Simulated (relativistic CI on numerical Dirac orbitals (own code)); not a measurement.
**Line list: Electric-dipole lines, Mc103+**

Calculated at this level of theory: Dirac-Coulomb-Breit CI, separate exchange-only KLI orbitals for each configuration, QED by a radiative potential, unscaled Slater integrals (own radial code, finite nucleus).

Configuration list (outside the closed core [Ne]): 3s2, 3s 3p, 3p2, 3s 3d, 3d2, 3p 3d, 3p 4s, 3s 4s, 3d 4s, 3s 4p, 3s 4d, 3s 4f, 3s 5s, 3s 5p, 4s2, 3s 5d, 3s 5f, 3s 5g, 3s 6s, 3s 6p, 3s 6d. Levels of other configurations are missing.

```tsv
λ vac (Å)	Lower	Upper	A (s⁻¹)	log gf	S velocity/length
1.4839	3s 3p 3P°_2 [5]	3s 4d 3D_3 [46]	8.11e+14	0.27	0.99
1.4949	3s 3p 1P°_1 [6]	3s 4d 1D_2 [47]	7.25e+14	0.08	0.99
1.5309	3p2 1D_2 [7]	3s 4f 3F°_3 [49]	5.09e+14	0.10	0.99
1.5398	3s 3d 3D_1 [9]	3s 4f 3F°_2 [48]	1.51e+15	0.43	0.99
1.5464	3s 3d 3D_2 [10]	3s 4f 3F°_3 [49]	1.18e+15	0.47	0.99
1.6434	3s 3d 3D_3 [13]	3s 4f 3F°_4 [50]	1.68e+15	0.79	0.99
1.6481	3s 3d 1D_2 [14]	3s 4f 1F°_3 [51]	1.60e+15	0.66	0.99
1.9455	3s 3p 3P°_2 [5]	3s 4s 3S_1 [36]	4.85e+14	-0.08	0.99
3.1379	3p 3d 3F°_2 [11]	3d2 3F_2 [23]	1.62e+14	0.08	1.01
3.1412	3s 3p 3P°_1 [3]	3s 3d 3D_2 [10]	3.41e+14	0.40	1.01
3.1474	3s 3p 3P°_0 [2]	3s 3d 3D_1 [9]	1.31e+14	-0.24	1.02
3.1588	3p2 1D_2 [7]	3p 3d 3D°_2 [19]	1.71e+14	0.11	1.01
3.1616	3p2 3P_0 [4]	3p 3d 3D°_1 [12]	2.12e+14	-0.02	1.03
3.1618	3s 3p 3P°_2 [5]	3p2 3P_2 [17]	2.06e+14	0.19	1.00
3.1626	3p 3d 3F°_3 [16]	3d2 1G_4 [31]	1.53e+14	0.31	1.06
3.1687	3s 3d 3D_3 [13]	3p 3d 3D°_3 [27]	1.15e+14	0.08	0.99
3.1712	3s 3p 3P°_0 [2]	3p2 3P_1 [8]	1.15e+14	-0.28	1.00
3.1789	3s2 1S_0 [1]	3s 3p 1P°_1 [6]	2.75e+14	0.10	1.00
3.1974	3p 3d 3D°_1 [12]	3d2 3F_2 [23]	1.54e+14	0.07	1.04
3.2090	3s 3d 3D_3 [13]	3p 3d 3F°_4 [25]	1.98e+14	0.44	1.00
3.2127	3s 3d 3D_2 [10]	3p 3d 3F°_3 [20]	3.42e+14	0.57	1.01
3.2147	3s 3p 1P°_1 [6]	3p2 3P_2 [17]	2.02e+14	0.19	1.00
3.2179	3s 3d 1D_2 [14]	3p 3d 1D°_2 [26]	1.59e+14	0.09	0.99
3.3255	3s 4d 3D_2 [45]	3s 5f 3F°_3 [69]	2.85e+14	0.52	1.00
3.5228	3s 4d 1D_2 [47]	3s 5f 1F°_3 [71]	2.88e+14	0.57	1.00
3.5233	3s 4d 3D_3 [46]	3s 5f 3F°_4 [70]	3.02e+14	0.70	1.00
3.5823	3s 4f 3F°_2 [48]	3s 5g 3G_3 [73]	4.74e+14	0.81	1.00
3.5866	3s 4f 3F°_3 [49]	3s 5g 3G_4 [72]	4.95e+14	0.93	1.00
3.6687	3s 4f 3F°_4 [50]	3s 5g 3G_5 [74]	5.00e+14	1.04	1.00
3.6775	3s 4f 1F°_3 [51]	3s 5g 1G_4 [75]	4.84e+14	0.95	1.00
```

Terms are leading LS components. Brackets give the number of a level in order of energy, since labels repeat. The list gives strong lines, with weight on those to low levels. Levels whose partners in the same complex of configurations lie outside the list can be far off, and so can their lines. Rates are taken at the computed energies, electric ones in the length gauge. A velocity-to-length ratio far from 1 marks an uncertain rate.

At this charge energies of transitions that change n are usually good to better than 1 %, and those within a shell (Δn = 0) to a few per cent.

LS names give the leading component of a level, which can be under half, so a name can repeat, a term be missing and a line seem to break the LS rules.

The run behind this needed 1.5 s of wall time on one thread (processor not recorded).
